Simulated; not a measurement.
The nuclear charge of the neptunium ion Np2+ is varied continuously with 91 electrons held in [Rn] 5f5. Calculated with a radial shooting solver on a logarithmic mesh with Libxc functionals: Dirac Kohn-Sham, PBEsol, spin-unpolarised, spherical densities, finite nucleus; open shells are shared between the two j in proportion to 2j + 1; Fermi nuclear charge, rms radius 5.7436 fm. By the Hellmann-Feynman theorem dE/dZ = E(electron-nucleus)/Z, the electronic potential at the nucleus (averaged over a nucleus of fixed radius).

Z      E (hartree)  E(electron-nucleus)/Z (hartree)   HOMO  e(HOMO) (eV)  <r> HOMO (bohr)
92.5   -28453.3419                         -794.209  5f7/2        -8.044            1.625
92.75  -28652.3697                         -798.015  5f7/2       -10.815            1.547
93     -28852.3500                         -801.829  5f7/2       -13.823            1.484
93.25  -29053.2853                         -805.655  5f7/2       -17.031            1.431
93.5   -29255.1783                         -809.492  5f7/2       -20.418            1.386
93.75  -29458.0322                         -813.341  5f7/2       -23.967            1.347
94     -29661.8501                         -817.204  5f7/2       -27.665            1.311

The central difference of E at Z = 93 is -801.831 hartree, to compare with the third column; the second derivative is -15.3 hartree.

Run times: 7 timed runs behind this needed 0.25 to 0.26 s of wall time each (median 0.25 s), on one thread (processor not recorded).
